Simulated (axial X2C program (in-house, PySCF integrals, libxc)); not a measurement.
## Spin–orbit effects down a group: molecules with Cr (ions), PBE0

Computed with an axial X2C code built on PySCF integrals, spin-free (one-electron X2C) or two-component (2c: spin–orbit coupling with atomic mean-field Coulomb and Gaunt terms, which also bring small scalar terms), in Dyall basis sets with cores contracted in-house; open shells are unrestricted.

Basis sets: At dyall-cv3z, Br dyall-cv3z, Cl dyall-av3z, Cr dyall-cv3z, F dyall-av3z, I dyall-cv3z.

| molecule | spin-free state | Re (Å) | ωe (cm⁻¹) | De (eV) | 2c state | Re 2c (Å) | ωe 2c (cm⁻¹) | De 2c (eV) |
| --- | --- | --- | --- | --- | --- | --- | --- | --- |
| CrF⁺ | M_S = 2, Λ = 0 | 1.711 | 800.9 | 3.71 | Ω = 2 | 1.711 | 800.6 | 3.70 |
| CrCl⁺ | M_S = 2, Λ = 0 | 2.110 | 495.3 | 2.49 | Ω = 2 | 2.111 | 494.9 | 2.48 |
| CrBr⁺ | M_S = 2, Λ = 1 | 2.255 | 336.4 | 2.04 | Ω = 1 | 2.261 | 330.3 | 2.01 |
| CrI⁺ | M_S = 2, Λ = 1 | 2.481 | 262.7 | 1.78 | Ω = 1 | 2.499 | 251.4 | 1.71 |
| CrAt⁺ | M_S = 2, Λ = 1 | 2.581 | 226.7 | 1.69 | Ω = 1 | 2.647 | 195.9 | 1.55 |

Problem. Work out the shifts from the spin-free to the two-component result.

Solution. 

```tsv
molecule	2c state	ΔRe (Å)	Δωe (cm⁻¹)	ΔDe (eV)
CrF⁺	Ω = 2	0.000	-0.3	-0.01
CrCl⁺	Ω = 2	0.001	-0.4	-0.01
CrBr⁺	Ω = 1	0.006	-6.1	-0.03
CrI⁺	Ω = 1	0.018	-11.3	-0.07
CrAt⁺	Ω = 1	0.066	-30.8	-0.14
```

Shifts of one unit in the last digit are rounding.

Fragments in 2c: Cr+ + F, Cr+ + Cl, Br + Cr+, I + Cr+, At + Cr+. Each entry is the lowest single determinant of a limited PBE0 search at one distance. De goes to single-determinant-based atoms at the same level (for ions the charge split of lowest energy) and is withheld (n/a) where an atom does not fit its ground term or J level. Main or longest-lived isotopes. One determinant is a doubtful description, or other states lie close, for CrF⁺, CrCl⁺, CrBr⁺, CrI⁺, CrAt⁺; these need not be ground states, and all values refer to the states named. Some open-shell Ω = 0 determinants are out of reach, so the Ω given for CrF⁺, CrCl⁺, CrBr⁺, CrI⁺, CrAt⁺ need not be the lowest component. With several unpaired electrons the Ω given is that of one determinant, not necessarily of the lowest component. Some light 2c atoms are not at their ground J level, so De misses part of their lowering (0.04 eV or less). The functionals have no current term, which raises determinants with orbital currents.

Run times: 10 timed runs behind this (inputs of 2 atoms) took 2.7 to 13 s of wall time each (median 5 s), on one thread of various AMD EPYC, Arm Neoverse and Intel Xeon processors. The hosts were shared with other jobs, which can slow a run.
